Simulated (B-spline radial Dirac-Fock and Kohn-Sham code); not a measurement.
# K-shell conversion coefficients of Po against transition energy

These are calculated numbers from a radial atomic solver; the model is a Dirac-Hartree-Slater potential of the neutral atom with a Latter tail (no hole, which puts coefficients of high multipoles low close above an edge), finite nucleus with surface currents. Subshells within 1 keV of threshold and pair formation are left out.

```csv
energy (keV),E1,E3,E5,M1,M3,M5
100,0.355,0.225,0.0405,9.13,87.2,31.5
200,0.0663,0.415,3.00,1.27,14.9,110
243,0.0417,0.282,2.15,0.739,7.63,56.0
277,0.0308,0.212,1.60,0.514,4.83,34.0
303,0.0250,0.173,1.28,0.402,3.53,23.8
422,0.0121,0.0813,0.518,0.164,1.13,6.18
494,0.00870,0.0569,0.330,0.108,0.665,3.26
500,0.00848,0.0554,0.319,0.104,0.639,3.10
642,0.00516,0.0319,0.156,0.0540,0.284,1.15
807,0.00335,0.0196,0.0826,0.0298,0.140,0.484
1000,0.00227,0.0126,0.0465,0.0171,0.0739,0.224
1440,0.00121,0.00607,0.0184,0.00670,0.0266,0.0663
1720,0.000895,0.00428,0.0120,0.00425,0.0165,0.0383
2000,0.000699,0.00320,0.00845,0.00288,0.0112,0.0245
2020,0.000687,0.00314,0.00826,0.00281,0.0109,0.0238
2200,0.000599,0.00266,0.00680,0.00226,0.00876,0.0187
```

Task: How fast do they fall between 2000 and 2200 keV?

Result: As powers of the energy: E1 E^-1.62, E3 E^-1.93, E5 E^-2.28, M1 E^-2.57, M3 E^-2.55, M5 E^-2.86.
